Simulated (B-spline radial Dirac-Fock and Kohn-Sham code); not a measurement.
**Characteristic X-ray lines: Th⁹⁺**

System: the Th⁹⁺ ion in the configuration [Xe] 4f14 5d10 6s2 6p1.

Input of the calculation (task.json; shells as n, l, electrons):

```json
{"items": [{
  "Z": 90,
  "q": 9,
  "cfg": [[1, 0, 2], [2, 0, 2], [2, 1, 6], [3, 0, 2], [3, 1, 6], [3, 2, 10], [4, 0, 2], [4, 1, 6], [4, 2, 10], [4, 3, 14], [5, 0, 2], [5, 1, 6], [5, 2, 10], [6, 0, 2], [6, 1, 1]],
  "A": 232,
  "rrms": 5.7848,
  "do": ["binding"]
}]}
```

Command: `python xray_run.py task.json out`

Model: multi-electron Dirac-Fock with separately optimised hole states, Breit and Lamb-shift corrections added in first order. Program: a B-spline atomic structure program. A line energy is the difference of two single-hole energies; the list is a selection of electric-dipole transitions between resolved j subshells. The model has no electron correlation.

| line | energy (keV) | wavelength (Å) |
| --- | --- | --- |
| Kβ2' (K-N3) | 108.672 | 0.11409 |
| Kβ2'' (K-N2) | 108.468 | 0.11430 |
| Kβ1 (K-M3) | 105.591 | 0.11742 |
| Kβ3 (K-M2) | 104.807 | 0.11830 |
| Kα1 (K-L3) | 93.344 | 0.13283 |
| Kα2 (K-L2) | 89.951 | 0.13784 |
| Lγ4 (L1-O3) | 20.294 | 0.61094 |
| Lγ6 (L2-O4) | 19.605 | 0.63241 |
| Lγ3 (L1-N3) | 19.506 | 0.63561 |
| Lγ2 (L1-N2) | 19.302 | 0.64233 |
| Lγ1 (L2-N4) | 18.976 | 0.65338 |
| Lγ5 (L2-N1) | 18.358 | 0.67535 |
